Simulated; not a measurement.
# Molecular dynamics of Al27HF

Input:

```yaml
accuracy: low
crystal:
  lattice:
    - [8.591347, 0.0, 0.0]
    - [4.295674, 7.440325, 0.0]
    - [0.0, 0.0, 15.676537]
  atoms:
    - { symbol: Al, position: [0.1111111, 0.1111111, 0.0637896] }
    - { symbol: Al, position: [0.4444444, 0.1111111, 0.0637896] }
    - { symbol: Al, position: [0.7777778, 0.1111111, 0.0637896] }
    - { symbol: Al, position: [0.1111111, 0.4444444, 0.0637896] }
    - { symbol: Al, position: [0.4444444, 0.4444444, 0.0637896] }
    - { symbol: Al, position: [0.7777778, 0.4444444, 0.0637896] }
    - { symbol: Al, position: [0.1111111, 0.7777778, 0.0637896] }
    - { symbol: Al, position: [0.4444444, 0.7777778, 0.0637896] }
    - { symbol: Al, position: [0.7777778, 0.7777778, 0.0637896] }
    - { symbol: Al, position: [-0.11114959, 0.22227438, 0.21256646] }
    - { symbol: Al, position: [0.22232376, 0.2218811, 0.2129138] }
    - { symbol: Al, position: [0.55564148, 0.22194676, 0.21293264] }
    - { symbol: Al, position: [-0.111375, 0.55528334, 0.21252839] }
    - { symbol: Al, position: [0.2223827, 0.55518278, 0.21308057] }
    - { symbol: Al, position: [0.55591743, 0.55535163, 0.21247972] }
    - { symbol: Al, position: [-0.11124698, 0.88896743, 0.21314131] }
    - { symbol: Al, position: [0.22220721, 0.88894405, 0.21309933] }
    - { symbol: Al, position: [0.555508, 0.88875577, 0.21291293] }
    - { symbol: Al, position: [-0.00089067, 0.00164853, 0.36196143] }
    - { symbol: Al, position: [0.33327947, -0.0001346, 0.36222728] }
    - { symbol: Al, position: [0.66674601, -9.638e-05, 0.36220382] }
    - { symbol: Al, position: [0.00029619, 0.33295544, 0.36215605] }
    - { symbol: Al, position: [0.33359221, 0.33275619, 0.36218669] }
    - { symbol: Al, position: [0.66661518, 0.33300323, 0.36217014] }
    - { symbol: Al, position: [-0.0007608, 0.66556773, 0.36138561] }
    - { symbol: Al, position: [0.33524308, 0.66547692, 0.36117748] }
    - { symbol: Al, position: [0.66657246, 0.66665907, 0.36204685] }
    - { symbol: F, position: [0.1057768, -0.21985335, 0.56042295] }
    - { symbol: H, position: [0.10825239, -0.22131965, 0.49973092] }
basis:
  ecutwfc: 420.0
kpoints:
  mp_grid: { grid: [2, 2, 1] }
hamiltonian:
  xc: pbe
  dispersion: d3bj
scf:
  occupations: { method: fermi_dirac, width: 0.1 }
  lower_state_search: "off"
md:
  timestep: 0.75
  n_steps: 50
  ensemble: nvt_nose_hoover
  temperature: 300.0
  initial_velocities: maxwell_boltzmann
  seed: 732905
  nose_hoover: { tau: 100.0, chain_length: 5 }
  constraints: [{ sites: [0, 1, 2, 3, 4, 5, 6, 7, 8] }]
```

Command:

```bash
$ dft run input.yaml --threads 1 --pin off --max-ram 3072MiB --backend cpu --events-out ev --progress --plain --runs-dir out
```

It starts from a relaxed structure.

Output, in part (step lines):

```
md step     0: t =     0.00 fs  T =   300.0 K  F+E_penalty+E_count = -15337.48558387 eV  E_kin = 0.775560 eV  conserved = -15336.71002387 eV  (9 SCF iters)
[... lines left out ...]
```

The steps, from the saved trajectory:

```csv
time (fs),T (K),potential energy less start (eV),conserved less start (meV/atom)
0.0,300,0.000,0.00
0.8,298,0.006,0.01
1.5,293,0.019,0.04
2.2,291,0.026,0.05
3.0,292,0.022,0.03
3.8,294,0.015,0.01
4.5,294,0.017,0.00
5.2,289,0.030,0.02
6.0,282,0.048,0.04
6.8,277,0.062,0.05
7.5,274,0.068,0.04
8.2,275,0.067,0.03
9.0,275,0.066,0.01
9.8,271,0.075,0.00
10.5,264,0.095,0.02
11.2,255,0.118,0.05
12.0,250,0.131,0.05
12.8,248,0.135,0.03
13.5,247,0.138,0.00
14.2,242,0.152,0.01
15.0,233,0.175,0.02
15.8,224,0.200,0.04
16.5,216,0.218,0.05
17.2,213,0.228,0.04
18.0,211,0.232,0.02
18.8,208,0.239,0.00
19.5,201,0.257,0.01
20.2,191,0.284,0.03
21.0,182,0.308,0.06
21.8,178,0.319,0.05
22.5,177,0.322,0.02
23.2,174,0.329,0.00
24.0,167,0.348,0.01
24.8,158,0.372,0.03
25.5,149,0.394,0.05
26.2,144,0.408,0.05
27.0,143,0.412,0.03
27.8,142,0.413,0.01
28.5,139,0.422,0.00
29.2,132,0.441,0.02
30.0,123,0.464,0.05
30.8,118,0.477,0.06
31.5,118,0.478,0.03
32.2,119,0.474,0.01
33.0,117,0.480,0.00
33.8,112,0.495,0.02
34.5,105,0.513,0.04
35.2,101,0.524,0.05
36.0,101,0.525,0.04
36.8,103,0.518,0.02
37.5,105,0.514,0.01
```

All steps were run. The conserved energy stayed within 0.057 meV per atom of its start (net change 0.0058 meV per atom), so the integration is sound. The mean temperature of the second half is 52 % below the set value. A run of 0.037 ps of so small a system gives no equilibrium averages. Limits of this set-up: coarse k mesh, thin slab, slab without dipole correction, odd electron count without spin, low accuracy level.

Mean squared displacements from the first frame to the last: Al 0.02 Å², F 0.05 Å², H 0.09 Å².

Last frame:

```xyz
29
Lattice="8.5913 0.0000 0.0000 4.2957 7.4403 0.0000 0.0000 0.0000 15.6765" Properties=species:S:1:pos:R:3
Al 1.432 0.827 1.000
Al 4.296 0.827 1.000
Al 7.160 0.827 1.000
Al 2.864 3.307 1.000
Al 5.728 3.307 1.000
Al 8.591 3.307 1.000
Al 4.296 5.787 1.000
Al 7.160 5.787 1.000
Al 10.023 5.787 1.000
Al -0.014 1.653 3.355
Al 2.968 1.714 3.461
Al 5.791 1.742 3.438
Al 1.540 4.233 3.388
Al 4.353 4.090 3.235
Al 7.228 4.085 3.401
Al 2.830 6.643 3.312
Al 5.827 6.498 3.309
Al 8.701 6.648 3.272
Al 0.125 0.079 5.709
Al 2.837 -0.105 5.552
Al 5.660 0.014 5.686
Al 1.269 2.487 5.665
Al 4.064 2.516 5.820
Al 6.958 2.513 5.873
Al 2.852 5.043 5.678
Al 5.582 4.894 5.719
Al 8.509 5.022 5.667
F -0.078 -1.432 8.738
H 0.236 -1.772 7.901
```

Time of the run: 10 min on 1 thread of Arm Neoverse V2 (shared host), peak memory 1.2 GiB.
